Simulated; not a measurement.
Problem. These are the eigenvalues of the occupied orbitals of an atom or ion with whole-number occupations (eV). All-electron calculation, non-relativistic Kohn-Sham, r2SCAN, spin-unpolarised, spherical densities, point nucleus; meta-GGA in the generalised Kohn-Sham scheme. Program: a radial shooting solver on a logarithmic mesh with Libxc functionals.

orbital  eigenvalue
1s        -134976.0
2s        -24167.73
2p        -23486.90
3s        -6428.401
3p        -6085.655
3d        -5445.689
4s        -1787.615
4p        -1620.760
4d        -1308.079
4f        -870.3227
5s        -444.8165
5p        -373.5769
5d        -245.3055
6s         -90.5443
5f         -85.7855
6p         -67.8052
6d         -32.2936
7s         -21.4963
7p         -16.1026

Which element is it, and in what charge state? The configuration may be excited.

Solution. Z = 106, seaborgium, charge +2: Sg2+ in [Rn] 5f12 6d3 7s1 7p2. The list shows which subshells hold electrons but not how many an open one holds; the 1s level, -4960.3 hartree, gives Z - s = 99.6 by -(Z - s)^2/2, which with screening narrows Z to a few neighbours, and the depths of the outer levels then fix element, charge and occupations together.

Cost: the run behind this needed 0.15 s of wall time on one thread (processor not recorded).
